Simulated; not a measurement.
Values are calculated unless marked as measured or tabulated.
C V, 2 electrons, occupied as [He].

Code: a radial shooting solver on a logarithmic mesh with Libxc functionals. Model: scalar-relativistic Kohn-Sham, RPBE, spin-unpolarised, spherical densities, finite nucleus; Fermi nuclear charge, rms radius 2.4702 fm.

Energy parts (Ry):
total: -64.83771
kinetic: 64.80393
electron-nucleus: -136.59380
Hartree: 14.08200
exchange-correlation: -7.12983

Orbitals (lengths in bohr, moments of r in powers of bohr; r(max) is where P^2 peaks):
| orbital | occ. | eigenvalue (Ry) | r(max) | <r^4> | <r> |
|---|---|---|---|---|---|
| 1s | 2 | -26.32175 | 0.1731 | 0.02446 | 0.2678 |

The highest occupied level is 1s at -358.13 eV. The density falls to 0.001 e/bohr^3 at r = 1.06 bohr. For comparison, the ionisation energy in NIST's Atomic Spectra Database is 392.09 eV (theoretical). In exact Kohn-Sham theory the highest level is minus the ionisation energy, but local and semilocal functionals leave it too shallow, through self-interaction and a potential that decays too fast; potentials with the right tail come closer. The electron density at the nucleus is 126 e/bohr^3 (large components only). Summed over all electrons, <r^2> = 0.1937 bohr^2, which gives a Langevin (diamagnetic) susceptibility term of -0.153 x 10^-6 cm^3/mol.

Cost: the calculation behind this needed 0.03 s on one thread (processor not recorded).
